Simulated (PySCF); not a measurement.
**Calculated NMR data**

All values are calculated (PySCF 2.14): GFN2-xTB structure, σ from GIAO-PBE0/pcSseg-1. Rapidly exchanging positions averaged, gas phase, non-relativistic, one conformer.

References, each an isolated molecule treated in the same way: $^{1}$H (31.72 ppm) and $^{13}$C (186.93 ppm) vs TMS. Splittings of carbon signals by F and P are missing where no couplings were computed. Where no couplings were computed, multiplicities follow the n + 1 count of equivalent neighbours, and m marks all less simple cases (inequivalent or close neighbours, rings, F or P nearby). Acid and N–H amide carbonyl carbons lie up to 10 ppm further downfield in solution (hydrogen bonding). Shifts are as computed. Against solution values, carbons near 30 ppm lie about +3 ppm off and those near 130 ppm about +5 ppm. Of 1211 compounds with measured shifts, 218 miss one by over three times the rms of a fit or turn the order of signals round; such compounds aren't used in these exercises. Groups on amide-type nitrogens are kept apart (slow C–N rotation). OH and NH positions are gas-phase values without hydrogen bonding to other molecules.

**1.** SMILES O=CNC1=CCC(F)=C1, C₆H₆FNO. $^{1}$H NMR (500 MHz, computed): δ 8.38 (d, 1H), 6.62 (m, 1H), 6.19 (br, 1H), 5.50 (m, 1H), 3.32 (m, 2H). $^{13}$C{$^{1}$H} NMR (computed): δ 182.5 (C), 159.2 (CH), 141.3 (C), 109.8 (CH), 109.0 (CH), 40.9 (CH2).

**2.** `c1cpc(OC)pc1C`, C₆H₈OP₂. $^{1}$H NMR (500 MHz, computed): δ 9.04 (m, 1H), 8.11 (m, 1H), 4.24 (s, 3H), 2.91 (m, 3H). $^{13}$C{$^{1}$H} NMR (computed): δ 244.8, 184.6, 158.9, 136.4, 60.3, 29.1.

**3.** SMILES C=CO[SiH2]CC(=O)N(C)C, C₆H₁₃NO₂Si. $^{1}$H NMR (500 MHz, computed): δ 6.63 (m, 1H), 5.15 (t, 2H), 4.35 (m, 1H), 4.27 (m, 1H), 3.12 (s, 3H), 3.03 (s, 3H), 2.12 (t, 2H). $^{13}$C{$^{1}$H} NMR (computed): δ 177.1, 157.1, 92.8, 38.7, 34.8, 24.0.

Run times: 3 timed runs behind this (PBE0/pcSseg-1 NMR shielding; inputs of 15 to 23 atoms) needed 58 s to 2.1 min of wall time each, on one thread of Arm Neoverse N1 (where recorded). Some hosts were shared with other jobs.
